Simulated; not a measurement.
Fm42+, 58 electrons, occupied as [Kr] 4d10 4f12 (the NIST ground configuration).

Method: non-relativistic Kohn-Sham, LDA (Slater exchange, Perdew-Wang correlation), spin-unpolarised, spherical densities, point nucleus; relativity is left out, which matters for an element this heavy; computed with a radial shooting solver on a logarithmic mesh with Libxc functionals.

Energy parts (eV):
| part | energy |
|---|---|
| total | -825020.18 |
| kinetic | 824866.73 |
| electron-nucleus | -1862306.45 |
| Hartree | 223967.13 |
| exchange-correlation | -11547.59 |

Orbitals (lengths in bohr, moments of r in powers of bohr):
1s: occ. 2; eigenvalue (eV) -120960.0; <r^4> 2.344e-07
2s: occ. 2; eigenvalue (eV) -22614.04; <r^4> 0.00003610
2p: occ. 6; eigenvalue (eV) -21996.57; <r^4> 0.00002224
3s: occ. 2; eigenvalue (eV) -6964.895; <r^4> 0.001114
3p: occ. 6; eigenvalue (eV) -6657.954; <r^4> 0.0009557
3d: occ. 10; eigenvalue (eV) -6084.430; <r^4> 0.0005961
4s: occ. 2; eigenvalue (eV) -2853.683; <r^4> 0.01833
4p: occ. 6; eigenvalue (eV) -2707.160; <r^4> 0.01817
4d: occ. 10; eigenvalue (eV) -2434.264; <r^4> 0.01720
4f: occ. 12; eigenvalue (eV) -2059.070; <r^4> 0.01367

The highest occupied level is 4f at -2059.1 eV. Summed over all electrons, <r^2> = 3.511 bohr^2, which gives a Langevin (diamagnetic) susceptibility term of -2.78 x 10^-6 cm^3/mol.

Cost: the run behind this took 0.09 s on one thread (processor not recorded).
